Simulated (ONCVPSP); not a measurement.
## Building the ONCV potential for Er (LDA (Perdew-Zunger), scalar-relativistic).

ONCVPSP 4.0.1 input, shortened (lines: element, Z, core and valence counts, functional; n l f; lmax; l rc ep ncon nbas qcut; lloc lpopt rc5 dvloc0; l nproj debl; icmod fcfact rcfact), LDA (Perdew-Zunger), scalar-relativistic:

```
  Er 68.00    9    4        3      upf
    1    0    2.00
    2    0    2.00
    2    1    6.00
    3    0    2.00
    3    1    6.00
    3    2   10.00
    4    0    2.00
    4    1    6.00
    4    2   10.00
    4    3   12.00
    5    0    2.00
    5    1    6.00
    6    0    1.00
    3
    0    1.95    0.00    4    8    6.10
    1    1.65    0.00    4    8    5.20
    2    1.95    0.31    3    6    4.30
    3    1.30    0.00    4    8   13.40
    4    3    1.20    4.00
    0    2    4.00
    1    2    2.30
    2    2    3.30
    3    2    3.20
    3    3.75    1.40
```

In the d channel the program set the typed energies aside and used 0.050, 3.350 Ha.

Task: Estimate the cutoffs (Ha) at which the residual kinetic energy of the hardest occupied pseudo-wave falls to 1 and 0.1 mHa per electron.

Result: 77 Ha and 84 Ha.

Task: Does the potential have ghost states?

Result: No bound ghost flagged; GHOST(+) flagged for s at 167.5 eV.

Task: Which valence shell sets the plane-wave cutoff?

Result: 4f: 77 Ha for 1 mHa per electron, against 20 Ha for 5p.

Tests left out (the all-electron energies of this program are off by 10 to 40 meV for near-neutral 4f atoms).

Cost: the ONCVPSP run behind this took 3.9 s of wall time on one thread (processor not recorded).
